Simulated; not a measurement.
```yaml
crystal:
  periodic: [false, false, false]
  atoms:
    - {symbol: Al, position_ang: [-0.380946, 0.194801, -0.795543]}
    - {symbol: N, position_ang: [-0.385057, 0.147395, 1.306550]}
    - {symbol: C, position_ang: [0.498071, -0.703338, 2.179297]}
    - {symbol: C, position_ang: [-0.033908, -0.663754, 3.621565]}
    - {symbol: C, position_ang: [0.466797, -2.136874, 1.633195]}
    - {symbol: C, position_ang: [1.918123, -0.125910, 2.118661]}
    - {symbol: H, position_ang: [-0.297924, 1.134531, 1.601327]}
    - {symbol: H, position_ang: [-1.370315, -0.097202, 1.500668]}
    - {symbol: H, position_ang: [-0.047695, 0.373604, 4.017268]}
    - {symbol: H, position_ang: [0.605506, -1.271346, 4.292546]}
    - {symbol: H, position_ang: [-1.064878, -1.072507, 3.681372]}
    - {symbol: H, position_ang: [-0.566769, -2.539135, 1.613650]}
    - {symbol: H, position_ang: [0.867793, -2.176653, 0.601435]}
    - {symbol: H, position_ang: [1.080522, -2.802040, 2.271899]}
    - {symbol: H, position_ang: [2.307751, -0.126839, 1.083139]}
    - {symbol: H, position_ang: [1.943030, 0.917314, 2.499109]}
    - {symbol: H, position_ang: [2.599432, -0.729793, 2.749462]}
    - {symbol: C, position_ang: [1.518366, 0.141274, -1.439480]}
    - {symbol: C, position_ang: [1.598189, 0.363483, -2.962886]}
    - {symbol: H, position_ang: [2.013261, -0.824808, -1.183638]}
    - {symbol: H, position_ang: [2.121754, 0.926350, -0.926017]}
    - {symbol: H, position_ang: [2.639158, 0.367130, -3.357235]}
    - {symbol: H, position_ang: [1.050309, -0.424773, -3.524073]}
    - {symbol: H, position_ang: [1.142801, 1.333659, -3.260362]}
    - {symbol: C, position_ang: [-1.245334, 2.001423, -0.966077]}
    - {symbol: C, position_ang: [-0.427094, 3.178202, -0.410196]}
    - {symbol: H, position_ang: [-2.264046, 1.993821, -0.509633]}
    - {symbol: H, position_ang: [-1.437725, 2.175018, -2.050866]}
    - {symbol: H, position_ang: [-0.918182, 4.169758, -0.533141]}
    - {symbol: H, position_ang: [-0.220510, 3.081228, 0.683557]}
    - {symbol: H, position_ang: [0.569145, 3.251455, -0.898561]}
    - {symbol: C, position_ang: [-1.573415, -1.357614, -1.244105]}
    - {symbol: C, position_ang: [-2.199679, -1.262260, -2.647794]}
    - {symbol: H, position_ang: [-2.393048, -1.432187, -0.487942]}
    - {symbol: H, position_ang: [-1.016708, -2.318744, -1.152854]}
    - {symbol: H, position_ang: [-2.880481, -2.109197, -2.889647]}
    - {symbol: H, position_ang: [-2.792907, -0.330484, -2.771245]}
    - {symbol: H, position_ang: [-1.423398, -1.244998, -3.443416]}
basis:
  gaussian: {orbitals: def2-TZVP}
magnetization: {spin_polarized: true, initial_magnetization: 2}
hamiltonian: {xc: pbe0, dispersion: d4}
scf: {omitted_lower_state_checks: [starts]}
output: {orbitals: {seedname: orbitals}}
```

```sh
$ dft run in.yaml --threads 4 --pin off --events-out ev --progress --plain --max-ram 6963MiB
```

(1) Does this run fit into the memory that it is given?

Answers

(1) No. It has 534 basis functions, and the program plans for 9 GiB where 7 GiB are given.

Run time: the PBE0-D4/def2-TZVP single point behind this (38 atoms in its input) lasted 7.5 s of wall time on 4 threads of Intel Xeon 6975P-C. The host was shared, so the time is rough. The program was a development build.
